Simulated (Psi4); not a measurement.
Psi4 was given this input:
```
memory 2 GB

molecule {
1 1
  C    -0.00000000   -0.00000000   -0.60033760
  N     0.00000000    0.00000000    0.53266898
  H    -0.00000000   -0.00000000   -1.67489223
  H     0.00000000    0.00000000    2.76691414
}

set basis aug-cc-pvdz
set stability_analysis check
set scf_type pk

energy('scf')
print_variables()
```

Question: What does this run give for the nuclear repulsion energy, total energy?

Answer: 
- nuclear repulsion energy: 26.9691 Eh
- total energy: -92.9682 Eh
